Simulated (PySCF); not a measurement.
ClZn, doublet, geometry from GFN2-xTB (such geometries of metal compounds can be far from the true shape) (the spin is typed, not shown lowest).

PySCF was given this input:
```python
from pyscf import gto, scf, mcscf
import numpy

mol = gto.M(
    atom='''
Zn   -0.000000   -0.000000   -0.798973
Cl    0.000000    0.000000    1.409952
''',
    basis='6-31g*',
    charge=0,
    spin=1,
    verbose=3,
)

mf = scf.ROHF(mol)
mf.kernel()
mc = mcscf.CASSCF(mf, 7, 5)
mc.fix_spin_(ss=0.75)
mc.kernel()
occ = numpy.linalg.eigvalsh(mc.fcisolver.make_rdm1(mc.ci, mc.ncas, mc.nelecas))[::-1]
ss = mc.fcisolver.spin_square(mc.ci, mc.ncas, mc.nelecas)[0]
print('natural occupations', occ.round(4), ' <S^2>', round(ss, 4))
```

Q: Predict the natural occupations of the active orbitals from PySCF with CASSCF(5,7)/6-31G*.

A: 1.98, 1.98, 1.00, 0.01, 0.01, 0.01, 0.01

Q: Give the number of basis functions at the level CASSCF(5,7)/6-31G*.

A: 52

Q: Estimate the SCF-reference dipole moment that CASSCF(5,7)/6-31G* returns for this input.

A: 3.95 D

These values belong to the state on which the SCF converged, which isn't shown to be the lowest.

Q: Roughly what does it cost on one core?

A: roughly 10 core-seconds.
